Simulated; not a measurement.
Relaxation of [GaI3]+ (intended: bonds Ga1–I2, Ga1–I3, Ga1–I4; every atom displaced at random, sigma 0.30 A). Method: PBE/def2-TZVP with def2 ECPs, unrestricted as run.

Input:
```yaml
crystal:
  periodic: [false, false, false]
  atoms:
    - { symbol: Ga, position_ang: [-0.3238, -0.1202, -0.0518] }
    - { symbol: I, position_ang: [-1.8295, -1.5136, 0.1429] }
    - { symbol: I, position_ang: [-0.0723, 2.4329, -1.3334] }
    - { symbol: I, position_ang: [2.2257, -0.7992, 1.2423] }
basis:
  gaussian: { orbitals: def2-TZVP }
hamiltonian:
  xc: pbe
total_charge: 1
magnetization:
  spin_polarized: true
  initial_magnetization: 1
relax:
  f_tol: 0.004
  max_steps: 150
  escape_saddle: false
```

Output:

```
[...]
integrals: 0.16 GiB planned
1469 factors; their error is unknown
mean field: 1.08 GiB planned
mean field evaluation 1: about -76663.7227 eV, gradient 2.6e1 eV
mean field evaluation 2: about -76659.5052 eV, gradient 4.1e1 eV
mean field evaluation 4: about -76664.7004 eV, gradient 8.8e0 eV
mean field evaluation 8: about -76665.4633 eV, gradient 3.2e0 eV
mean field evaluation 16: about -76665.5852 eV, gradient 9.8e-3 eV
mean field evaluation 32: about -76664.1146 eV, gradient 7.9e0 eV
mean field evaluation 64: about -76665.3905 eV, gradient 1.2e0 eV
mean field evaluation 96: about -76665.3314 eV, gradient 1.4e-1 eV
mean field -76665.55697955 eV, -2817.4072532177 hartree, gradient 4.9e-6 eV, S^2 0.753107; 10 other end points of the search recorded, 0 dependent functions left out
the calculation of the forces begins
reference -76665.55701816 eV, -2817.4072546365 hartree; 53, 52 occupied and 145, 146 virtual orbitals, 1469 factors
relax step   1: F+E_penalty+E_count = -76665.55697955 eV  Δ(F+E_penalty+E_count) = +0.000e0 eV  max|allowed force component| = 8.330e0 eV/Å  Δτ_max = 0.0000 Å  (373 SCF iters, accepted)
these checks for a lower state are left out or cut short: starts, cluster_reference, orbital_swaps, neighbouring_geometries, increment
integrals: 0.16 GiB planned
1469 factors; their error is unknown
mean field: 1.07 GiB planned
mean field -76667.39812586 eV, -2817.4749140966 hartree, gradient 5.1e-6 eV, S^2 0.751978; 0 other end points of the search recorded, 0 dependent functions left out
the calculation of the forces begins
reference -76667.39816457 eV, -2817.4749155189 hartree; 53, 52 occupied and 145, 146 virtual orbitals, 1469 factors
relax step   2: F+E_penalty+E_count = -76667.39812586 eV  Δ(F+E_penalty+E_count) = -1.841e0 eV  max|allowed force component| = 1.304e0 eV/Å  Δτ_max = 0.1933 Å  (84 SCF iters, accepted)
these checks for a lower state are left out or cut short: starts, cluster_reference, orbital_swaps, neighbouring_geometries, increment
integrals: 0.16 GiB planned
1469 factors; their error is unknown
mean field: 1.08 GiB planned
mean field evaluation 128: about -76667.7290 eV, gradient 9.1e-5 eV
mean field -76667.72904227 eV, -2817.4870750501 hartree, gradient 6.1e-6 eV, S^2 0.751747; 0 other end points of the search recorded, 0 dependent functions left out
the calculation of the forces begins
reference -76667.72908062 eV, -2817.4870764594 hartree; 53, 52 occupied and 145, 146 virtual orbitals, 1469 factors
relax step   3: F+E_penalty+E_count = -76667.72904227 eV  Δ(F+E_penalty+E_count) = -3.309e-1 eV  max|allowed force component| = 8.299e-1 eV/Å  Δτ_max = 0.1552 Å  (63 SCF iters, accepted)
these checks for a lower state are left out or cut short: starts, cluster_reference, orbital_swaps, neighbouring_geometries, increment
integrals: 0.16 GiB planned
1469 factors; their error is unknown
mean field: 1.09 GiB planned
mean field -76667.82109501 eV, -2817.4904579260 hartree, gradient 6.8e-6 eV, S^2 0.751690; 0 other end points of the search recorded, 0 dependent functions left out
the calculation of the forces begins
reference -76667.82113318 eV, -2817.4904593287 hartree; 53, 52 occupied and 145, 146 virtual orbitals, 1469 factors
relax step   4: F+E_penalty+E_count = -76667.82109501 eV  Δ(F+E_penalty+E_count) = -9.205e-2 eV  max|allowed force component| = 4.734e-1 eV/Å  Δτ_max = 0.0855 Å  (51 SCF iters, accepted)
these checks for a lower state are left out or cut short: starts, cluster_reference, orbital_swaps, neighbouring_geometries, increment
integrals: 0.16 GiB planned
1469 factors; their error is unknown
mean field: 1.10 GiB planned
mean field evaluation 160: about -76667.8525 eV, gradient 7.4e-5 eV
mean field -76667.85249825 eV, -2817.4916119737 hartree, gradient 5.3e-6 eV, S^2 0.751620; 0 other end points of the search recorded, 0 dependent functions left out
the calculation of the forces begins
reference -76667.85253629 eV, -2817.4916133718 hartree; 53, 52 occupied and 145, 146 virtual orbitals, 1469 factors
relax step   5: F+E_penalty+E_count = -76667.85249825 eV  Δ(F+E_penalty+E_count) = -3.140e-2 eV  max|allowed force component| = 4.704e-2 eV/Å  Δτ_max = 0.0881 Å  (49 SCF iters, accepted)
these checks for a lower state are left out or cut short: starts, cluster_reference, orbital_swaps, neighbouring_geometries, increment
integrals: 0.16 GiB planned
1469 factors; their error is unknown
mean field: 1.10 GiB planned
mean field -76667.85377150 eV, -2817.4916587649 hartree, gradient 7.3e-6 eV, S^2 0.751617; 0 other end points of the search recorded, 0 dependent functions left out
the calculation of the forces begins
reference -76667.85380957 eV, -2817.4916601638 hartree; 53, 52 occupied and 145, 146 virtual orbitals, 1469 factors
relax step   6: F+E_penalty+E_count = -76667.85377150 eV  Δ(F+E_penalty+E_count) = -1.273e-3 eV  max|allowed force component| = 4.312e-3 eV/Å  Δτ_max = 0.0427 Å  (48 SCF iters, accepted)
these checks for a lower state are left out or cut short: starts, cluster_reference, orbital_swaps, neighbouring_geometries, increment
integrals: 0.16 GiB planned
1469 factors; their error is unknown
mean field: 1.10 GiB planned
mean field -76667.85386274 eV, -2817.4916621177 hartree, gradient 1.1e-5 eV, S^2 0.751617; 0 other end points of the search recorded, 0 dependent functions left out
the calculation of the forces begins
reference -76667.85390081 eV, -2817.4916635168 hartree; 53, 52 occupied and 145, 146 virtual orbitals, 1469 factors
relax step   7: F+E_penalty+E_count = -76667.85386274 eV  Δ(F+E_penalty+E_count) = -9.124e-5 eV  max|allowed force component| = 1.245e-3 eV/Å  Δτ_max = 0.0128 Å  (41 SCF iters, accepted)
these checks for a lower state are left out or cut short: starts, cluster_reference, orbital_swaps, neighbouring_geometries, increment
integrals: 0.16 GiB planned
1469 factors; their error is unknown
mean field: 1.09 GiB planned
mean field evaluation 192: about -76667.8539 eV, gradient 1.1e-3 eV
mean field -76667.85387118 eV, -2817.4916624280 hartree, gradient 1.0e-5 eV, S^2 0.751617; 0 other end points of the search recorded, 0 dependent functions left out
the calculation of the forces begins
reference -76667.85390925 eV, -2817.4916638271 hartree; 53, 52 occupied and 145, 146 virtual orbitals, 1469 factors
relax step   8: F+E_penalty+E_count = -76667.85387118 eV  Δ(F+E_penalty+E_count) = -8.443e-6 eV  max|allowed force component| = 7.792e-4 eV/Å  Δτ_max = 0.0056 Å  (41 SCF iters, accepted)
integrals: 0.16 GiB planned
1469 factors; their error is unknown
mean field: 1.09 GiB planned
mean field evaluation 224: about -76667.6768 eV, gradient 2.3e0 eV
mean field evaluation 256: about -76667.7319 eV, gradient 1.5e0 eV
mean field -76667.85387118 eV, -2817.4916624280 hartree, gradient 1.6e-5 eV, S^2 0.751617; 9 other end points of the search recorded, 0 dependent functions left out
the calculation of the forces begins
reference -76667.85390925 eV, -2817.4916638271 hartree; 53, 52 occupied and 145, 146 virtual orbitals, 1469 factors
Total energy: -76667.85390925 eV, -2817.4916638271 hartree
Atom 0 at     0.000197     0.000308    -0.000156 Å, force     0.000780    -0.000074     0.000391 eV/Å
Atom 1 at    -1.988560    -1.501383     0.078801 Å, force    -0.000347    -0.000305     0.000015 eV/Å
Atom 2 at    -0.126893     2.174448    -1.213793 Å, force     0.000094     0.000146    -0.000066 eV/Å
Atom 3 at     2.115355    -0.673473     1.135148 Å, force    -0.000527     0.000233    -0.000340 eV/Å
Dipole moment:    -0.000044    -0.000095     0.000025 e Å
```

Vibrations at the relaxed geometry, end of the output:

```
these checks for a lower state are left out or cut short: stability, starts, cluster_reference, orbital_swaps, neighbouring_geometries, increment
integrals: 0.16 GiB planned
1469 factors; their error is unknown
mean field: 1.10 GiB planned
mean field -76667.85388402 eV, -2817.4916628998 hartree, gradient 1.6e-6 eV, S^2 0.751617; 0 other end points of the search recorded, 0 dependent functions left out
the calculation of the forces begins
reference -76667.85392199 eV, -2817.4916642953 hartree; 53, 52 occupied and 145, 146 virtual orbitals, 1469 factors
Total energy: -76667.85392695 eV, -2817.4916644777 hartree
Atom 0 at     0.000197     0.000308    -0.000156 Å, force     0.000544    -0.000341     0.000449 eV/Å
Atom 1 at    -1.988560    -1.501383     0.078801 Å, force    -0.000403    -0.000289    -0.000015 eV/Å
Atom 2 at    -0.126893     2.174448    -1.213793 Å, force     0.000347     0.000097     0.000053 eV/Å
Atom 3 at     2.115355    -0.673473     1.135148 Å, force    -0.000488     0.000533    -0.000487 eV/Å
Dipole moment:    -0.000044    -0.000094     0.000025 e Å
Vibrations: 24.18 24.28 75.92 148.56 244.04 244.15 cm⁻¹, zero-point energy 0.047183 eV
```

Outcome: the intended bonds are there; minimum. Spin–orbit coupling is left out, which matters for heavy atoms. <S²> = 0.75. Bonds are judged by distance (1.2 times the sum of covalent radii, 1.32 for bridging hydrogen, 1.5 where pieces are held stiffly; atoms across a flat four-ring of two O, N, S or halogen bridges, and doubly bridged s-block atoms, are not joined).
